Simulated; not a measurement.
Values are calculated unless marked as measured or tabulated.
Exchange energies: the exact (Fock) value of the Kohn-Sham orbitals and density-functional approximations, as 100 (|E| - |E exact|)/|E exact|, negative where the magnitude is too small. Species: F2+ [He] 2s2 2p3; Bi47+ [Kr]; Cm+ [Rn] 5f7 7s2. Code: a radial shooting solver on a logarithmic mesh with Libxc functionals. Model: non-relativistic Kohn-Sham, PBE, spin-polarised, spherical densities, point nucleus. Every spin shell is full or empty, so the densities are truly spherical. Functionals are evaluated on that one density, not self-consistently.

| functional | F2+ | Bi47+ | Cm+ |
|---|---|---|---|
| exact (hartree) | -9.18532 | -273.483 | -462.192 |
| LDA | -10.26 | -4.77 | -3.50 |
| PBEsol | -4.40 | -2.20 | -1.67 |
| revPBE | -0.06 | -0.25 | -0.26 |
| PW91 | -0.47 | 0.00 | +0.04 |
| B86b | -0.12 | +0.01 | -0.01 |
| EV93 | +2.62 | -0.24 | -0.55 |
| APBE | +0.48 | +0.31 | +0.21 |
| MVS | -0.30 | -0.03 | +0.03 |

Run times: 3 timed runs behind this took 0.15 to 0.49 s of wall time each, on one thread (processor not recorded).
